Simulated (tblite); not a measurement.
Input of a run (GFN2-xTB geometry optimisation, gas phase (tblite 0.8.0)), started from a force field or distance geometry:
```
{"job": {"kind": "relax", "xc": "GFN2-xTB", "basis": "xTB"}, "charge": 0, "multiplicity": 1}
C     -2.403900     2.028600     0.329300
C     -1.581300     0.820700     0.013500
C     -0.254400     0.913600    -0.280000
Si     0.922900    -0.460000    -0.699800
C      2.222300    -0.690000     0.621600
Si     3.440200     0.673100     0.403300
C     -0.094900    -2.031300    -0.815700
C     -1.394200    -2.155600    -0.504900
Si    -2.526900    -0.823100     0.094600
H     -3.240300     2.131700    -0.380900
H     -2.832300     1.973700     1.340200
H     -1.825000     2.949400     0.276700
H      0.207800     1.893800    -0.309200
H      1.520000    -0.229500    -2.031400
H      2.714500    -1.649800     0.501100
H      1.773400    -0.669700     1.625400
H      4.118900     0.604600    -0.912500
H      4.496800     0.551200     1.445600
H      2.811900     2.012000     0.563700
H      0.474700    -2.888200    -1.160800
H     -1.896500    -3.113900    -0.614200
H     -3.730300    -0.731400    -0.774900
H     -2.928200    -1.083000     1.506900
```

Output (eV, eV/Å):
```
step      E/eV     max force
  0    -682.39007    1.869
  1    -682.48303    1.002
  2    -682.51887    0.507
  3    -682.53984    0.351
  4    -682.55866    0.334
  5    -682.57123    0.263
  6    -682.58070    0.235
  7    -682.58583    0.139
  8    -682.58940    0.147
  9    -682.59250    0.112
 10    -682.59456    0.104
 11    -682.59590    0.078
 12    -682.59697    0.079
 13    -682.59819    0.080
 14    -682.59979    0.100
 15    -682.60164    0.109
 16    -682.60325    0.099
 17    -682.60428    0.063
 18    -682.60489    0.062
 19    -682.60540    0.053
 20    -682.60598    0.058
 21    -682.60661    0.072
 22    -682.60725    0.059
 23    -682.60795    0.064
 24    -682.60871    0.075
 25    -682.60937    0.067
 26    -682.60979    0.043
 27    -682.61004    0.029
 28    -682.61025    0.031
 29    -682.61047    0.033
 30    -682.61064    0.028
 31    -682.61076    0.028
 32    -682.61087    0.029
 33    -682.61101    0.033
 34    -682.61117    0.036
 35    -682.61129    0.021
 36    -682.61135    0.016
 37    -682.61141    0.018
 38    -682.61149    0.034
 39    -682.61162    0.042
 40    -682.61176    0.031
 41    -682.61187    0.027
 42    -682.61197    0.025
 43    -682.61209    0.045
 44    -682.61227    0.057
 45    -682.61246    0.045
 46    -682.61260    0.021
 47    -682.61271    0.020
 48    -682.61282    0.034
 49    -682.61297    0.043
 50    -682.61311    0.030
 51    -682.61321    0.021
 52    -682.61328    0.019
 53    -682.61337    0.034
 54    -682.61348    0.038
 55    -682.61358    0.027
 56    -682.61366    0.024
 57    -682.61371    0.017
 58    -682.61377    0.023
 59    -682.61382    0.023
 60    -682.61387    0.018
 61    -682.61392    0.018
 62    -682.61397    0.018
 63    -682.61404    0.022
 64    -682.61411    0.020
 65    -682.61417    0.016
 66    -682.61423    0.015
 67    -682.61427    0.018
 68    -682.61433    0.019
 69    -682.61438    0.015
 70    -682.61444    0.017
 71    -682.61449    0.017
 72    -682.61456    0.021
 73    -682.61464    0.023
 74    -682.61471    0.021
 75    -682.61479    0.022
 76    -682.61486    0.021
 77    -682.61495    0.027
 78    -682.61506    0.031
 79    -682.61518    0.027
 80    -682.61529    0.022
 81    -682.61538    0.020
 82    -682.61548    0.026
 83    -682.61561    0.035
 84    -682.61577    0.034
 85    -682.61595    0.030
 86    -682.61616    0.030
 87    -682.61640    0.036
 88    -682.61669    0.051
 89    -682.61702    0.049
 90    -682.61732    0.030
 91    -682.61756    0.033
 92    -682.61765    0.047
 93    -682.61789    0.055
 94    -682.61806    0.031
 95    -682.61834    0.018
 96    -682.61846    0.025
 97    -682.61860    0.023
 98    -682.61873    0.021
 99    -682.61883    0.019
100    -682.61890    0.018
101    -682.61897    0.019
102    -682.61904    0.016
103    -682.61911    0.018
104    -682.61916    0.014
105    -682.61918    0.013
106    -682.61920    0.012
107    -682.61922    0.012
108    -682.61929    0.011
109    -682.61932    0.011
110    -682.61934    0.008
```

Summarise the run.

The energy falls by 22.1 kJ/mol over 110 L-BFGS steps, the largest force on an atom goes from 1.87 to 0.008 eV/Å, and the atoms move by 0.254 Å rms after alignment. The bond that changes most is C5–Si6 (sp3 carbon bound to silicon to SiH3 silicon), which lengthens by 0.054 Å. Bonds longer at the end by more than 0.005 Å: 6 of 23; shorter: 11. Among the angles that change most is Si4–C5–Si6, from 106.6° to 115.5°. Among the dihedrals that turn most is C3–Si4–C5–H16, from 45° to 66°. The energy never rose by more than 1e-5 eV on the way. The first step brought 41 % of the lowering.

What are the final bond lengths?

C1–C2 1.500 Å, C2=C3 1.334 Å, C3–Si4 1.876 Å, Si4–C5 1.909 Å, C5–Si6 1.895 Å, Si4–C7 1.884 Å, C7=C8 1.330 Å, C8–Si9 1.876 Å, C2–Si9 1.888 Å, C1–H10 1.090 Å, C1–H11 1.090 Å, C1–H12 1.089 Å, C3–H13 1.088 Å, Si4–H14 1.478 Å, C5–H15 1.090 Å, C5–H16 1.091 Å, Si6–H17 1.465 Å, Si6–H18 1.467 Å, Si6–H19 1.465 Å, C7–H20 1.087 Å, C8–H21 1.086 Å, Si9–H22 1.474 Å, Si9–H23 1.475 Å. Numbering counts from 1 in the input's order; the species is `CC1=C[Si@@H](C[SiH3])C=C[SiH2]1`.

Time: 2.2 s of wall time. Hardware: an Arm Neoverse N1 with one thread, shared host with 64 logical CPUs at a one-minute load of 61.

Its lowest GFN2-xTB frequency is 7 cm⁻¹, too small to tell a flat minimum from a shallow saddle. One conformer, not necessarily the lowest.

The numbers are calculated, not measured.
